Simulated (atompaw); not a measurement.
Pseudopotential generation for Ce (Z = 58): PAW (atompaw), PBEsol, scalar-relativistic.

* Element: cerium (Ce)
* Generator: atompaw 4.2.0.5
* Type: PAW
* Functional: PBEsol
* Relativity: scalar-relativistic
* Frozen core: [Kr] 4d10
* Valence charge: 12
* Reference configuration: 4f1 5s2 5p6 5d1 6s1 6p0 (charge +1)
* Partial waves: 5s (bound): rc 2.60 bohr; 6s (bound): rc 3.00 bohr; 5p (bound): rc 2.85 bohr; 6p (bound, empty): rc 2.60 bohr; 5d (bound): rc 3.00 bohr; 5d channel at 0.4 Ry: rc 3.00 bohr; 4f (bound): rc 1.95 bohr; 4f channel at 3.05 Ry: rc 1.95 bohr
* Local potential: vpsmatchnc scheme with l = 4 at 0 Ry, radius 2.10 bohr
* Core correction: smooth core density matched at 1.90 bohr
* Augmentation charge: besselshape compensation charge, radius 2.50 bohr; PAW radius 3.00 bohr; waves and projectors: custom polynom vanderbiltortho

Estimate the cutoffs (Ry, on a coarse ladder) from which the occupation-weighted sum of valence levels, in a spherical-Bessel basis at the reference potential, stays within 10 and 1 mRy of its value at 400 Ry.

30 Ry and 50 Ry.

What does a ghost test show?

Ghost states, extra bound levels that the all-electron valence spectrum of the same l lacks: p at -64.9 eV, s at -45.3 eV. A true bound ghost makes a file unfit for plane-wave use.

Is the overlap operator S = 1 + Σ q|β⟩⟨β| positive definite (Bessel basis up to 400 Ry)?

Yes: its lowest eigenvalue is 0.66 (s channel).

Which valence shell sets the plane-wave cutoff?

4f: its level needs 50 Ry to come within 1 mRy, against 15 Ry for 5p.

Time and hardware: the atompaw run behind this took 12 s of wall time on one thread (processor not recorded).
